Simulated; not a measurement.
Reactions of BFH$_{7}$NSi$_{2}$ (`BN([SiH3])[SiH2]F`).

Computed with an electronic-structure code on PBE0-D4/def2-TZVP structures; ΔE is electronic, products minus reactants. CCSD(T)/CBS is the MP2 limit (def2-TZVPP, def2-QZVPP) plus CCSD(T) − MP2 in def2-TZVPP, frozen cores. This one scheme is used for every species. DFT in def2-TZVPP. Elements past krypton have def2 core potentials. For Ga, Sn outer-core shells are correlated without core-valence functions, which leaves a few kJ/mol of doubt a bond. Scalar relativity is left out up to krypton. One conformer a species, not always the lowest. Close contacts that the SMILES don't draw, and that count in the energies: S···B 2.10 Å in `BC([SiH3])=S`.

| reaction | PBE-D4 (eV) |
| --- | --- |
| `BN([SiH3])[SiH2]F` + `CC([SiH3])=S` → `BC([SiH3])=S` + `CN([SiH3])[SiH2]F` | 1.20 |
| `BN([SiH3])[SiH2]F` + `C[CH2][SnH2][F]` → `F[SiH2][CH2][SnH2][F]` + `BN(C)[SiH3]` | 0.60 |
| `BN([SiH3])[SiH2]F` + `[F][GaH2]` → `BF` + `F[SiH2][N]([SiH3])[GaH2]` | 0.16 |
| `BN([SiH3])[SiH2]F` + HCl → `BN([SiH3])[SiH2]Cl` + H–F | 0.35 |
| `BN([SiH3])[SiH2]F` + CH₄ → `BN([SiH3])[SiH2]C` + H–F | 1.42 |
| `BN([SiH3])[SiH2]F` + `C[SiH2][SnH3]` → `F[SiH2][SnH3]` + `BN([SiH3])[SiH2]C` | 0.21 |
| `BN([SiH3])[SiH2]F` → `B[SiH2]N[SiH2]F` | 1.42 |
| `BN([SiH3])[SiH2]F` + `BC(=C)C` → `BC(B)=C` + `CN([SiH3])[SiH2]F` | 1.60 |
| `BN([SiH3])[SiH2]F` → `BN[SiH3]` + `F[SiH]` | 2.58 |

**Question.** Give the CCSD(T)/CBS values in the same order. (Estimate.)

**Answer.** Computed: 1.42, 0.70, 0.07, 0.41, 1.51, 0.25, 1.55, 1.60, 2.74 eV.

Largest T1 diagnostic: 0.020, for `BC([SiH3])=S`.

Wall times of runs on species here (2 to 15 atoms): PBE-D4/def2-TZVPP single point (22 runs), 0.2 to 9.6 s each on 2 to 4 threads, plus one NVIDIA H100 GPU for 2 of the runs; PBE0-D4/def2-TZVP vibrational analysis (18 runs), 1.2 s to 3.8 min each on 2 to 4 threads, plus one NVIDIA H100 GPU for one of the runs. They ran on various AMD EPYC, Arm Neoverse and Intel Xeon processors (where recorded). Some hosts and some GPUs were shared with other jobs. The program was a development build.
